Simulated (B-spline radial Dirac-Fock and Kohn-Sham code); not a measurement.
Photoemission from Md at 1070 eV, detector at θ = 54.7°, φ = 0°

System: the free mendelevium atom, configuration [Rn] 5f13 7s2. These are calculated numbers from a radial atomic solver; the model is Dirac-Hartree-Slater photoionisation with a Latter tail; cross sections with all multipoles, angular parameters from the dipole term and its interference with E2. Thresholds are orbital energies of the model. For linearly polarised light dσ/dΩ = σ/(4π) [1 + β P₂(cos θ) + (δ + γ cos²θ) sin θ cos φ], with θ from the polarisation vector and φ the angle between the beam and the projection of the electron momentum on the plane normal to the polarisation. The dipole factor is 1 + βP₂ and the non-dipole term is the rest of the bracket. Open shells are filled statistically over j.

Input file task.json (cfg lists n, l and occupation; rrms is the nuclear radius in fm):

```json
{"items": [{
  "Z": 101,
  "q": 0,
  "cfg": [[1, 0, 2], [2, 0, 2], [2, 1, 6], [3, 0, 2], [3, 1, 6], [3, 2, 10], [4, 0, 2], [4, 1, 6], [4, 2, 10], [4, 3, 14], [5, 0, 2], [5, 1, 6], [5, 2, 10], [5, 3, 13], [6, 0, 2], [6, 1, 6], [7, 0, 2]],
  "A": 258,
  "rrms": 5.8921,
  "do": "xps",
  "hv": [57.7, 100, 156.0, 193.0, 222.0, 300, 367.0, 394.0, 400, 800, 807.0, 832.0, 955.0, 1070.0, 1410.0, 1486.9, 2750.0, 3250.0, 4040.0, 5490.0, 5540.0, 6000, 7700.0, 8620.0, 9630.0, 11700.0, 12000, 13400.0, 13700.0, 15000]
}]}
```

Launch: `python xray2_run.py task.json out`

| subshell | threshold (eV) | σ (kb) | β | γ | δ | dipole factor | non-dipole term | dσ/dΩ (kb/sr) |
| --- | --- | --- | --- | --- | --- | --- | --- | --- |
| 4d5/2 | 1028.1 | 325 | 0.13 | -0.05 | -0.012 | 1.000 | -0.025 | 25.2 |
| 4f5/2 | 626.5 | 1020 | 0.45 | -0.06 | -0.001 | 1.000 | -0.017 | 79.5 |
| 4f7/2 | 606.3 | 1320 | 0.50 | -0.07 | 0.001 | 1.000 | -0.017 | 104 |
| 5s | 463.8 | 17.0 | 0.99 | 0.61 | 0.011 | 1.001 | +0.175 | 1.59 |
| 5p1/2 | 383.6 | 11.8 | 0.39 | 0.45 | 0.047 | 1.000 | +0.161 | 1.09 |
| 5p3/2 | 277.5 | 64.0 | 0.76 | 0.32 | 0.038 | 1.001 | +0.118 | 5.70 |
| 5d3/2 | 159.1 | 65.1 | 0.50 | 0.24 | 0.039 | 1.000 | +0.097 | 5.69 |
| 5d5/2 | 143.3 | 102 | 0.97 | 0.26 | 0.021 | 1.001 | +0.088 | 8.84 |
| 5f5/2 | 12.28 | 84.3 | 0.89 | -0.03 | 0.012 | 1.001 | +0.002 | 6.72 |
| 5f7/2 | 9.91 | 106 | 0.93 | -0.04 | 0.014 | 1.001 | +0.002 | 8.46 |
| 6s | 66.32 | 4.15 | 1.18 | 0.62 | 0.006 | 1.001 | +0.175 | 0.389 |
| 6p1/2 | 41.96 | 2.50 | 0.74 | 0.64 | 0.005 | 1.001 | +0.178 | 0.235 |
| 6p3/2 | 25.45 | 9.80 | 0.93 | 0.34 | 0.017 | 1.001 | +0.108 | 0.865 |
| 7s | 5.70 | 0.312 | 1.20 | 0.62 | 0.005 | 1.001 | +0.174 | 0.0292 |
